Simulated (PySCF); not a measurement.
Here is a job for PySCF.
```python
from pyscf import gto, scf

mol = gto.M(
    atom='''
C     0.104090    0.618832   -1.643246
B    -0.036732    0.386087   -0.176444
C     1.170714   -0.052867    0.768688
C     2.475888   -0.451678    0.082724
C    -1.475183    0.549100    0.517368
C    -2.264545   -0.751070    0.319084
H     1.021739    0.925032   -2.120996
H    -0.715777    0.526620   -2.339426
H     0.855024   -0.872370    1.420101
H     1.371382    0.787438    1.442632
H     2.317803   -1.301654   -0.577361
H     2.866343    0.371958   -0.510339
H     3.231856   -0.727673    0.816962
H    -1.391054    0.744771    1.587367
H    -2.052474    1.368411    0.085691
H    -2.390189   -0.967764   -0.739213
H    -1.744730   -1.589281    0.777592
H    -3.252049   -0.669828    0.771508
''',
    basis='sto-3g',
    charge=0,
    spin=1,
    verbose=4,
)

mf = scf.UHF(mol)
mf.kernel()
mo_i, mo_e, stable_i, stable_e = mf.stability(internal=True, external=True, return_status=True, nroots=6, tol=1e-6)
print('internally stable:', stable_i, ' externally stable:', stable_e)
if not stable_i:
    umf = mf.copy()
    umf.scf_summary = {}
    umf.kernel(umf.make_rdm1(mo_i, mf.mo_occ))
```

**Question.** Give the HOMO energy at the level PySCF with HF/STO-3G.

**Answer.** -9.00 eV

**Question.** Give the dipole moment at the level HF/STO-3G.

**Answer.** 0.41 D

**Question.** Predict the number of basis functions from HF/STO-3G.

**Answer.** 42

**Question.** What is the computed Mulliken (on the basis functions themselves) charges in atom order (HF/STO-3G)?

**Answer.** C1 -0.20, B2 0.37, C3 -0.21, C4 -0.18, C5 -0.21, C6 -0.18, H7 0.05, H8 0.05, H9 0.05, H10 0.05, H11 0.05, H12 0.05, H13 0.05, H14 0.04, H15 0.04, H16 0.05, H17 0.05, H18 0.06

**Question.** What total energy does HF/STO-3G give?

**Answer.** -218.375532 Ha

**Question.** What is the computed <S^2> (HF/STO-3G)?

**Answer.** 0.760

These values belong to the state on which the SCF converged, which isn't shown to be the lowest.
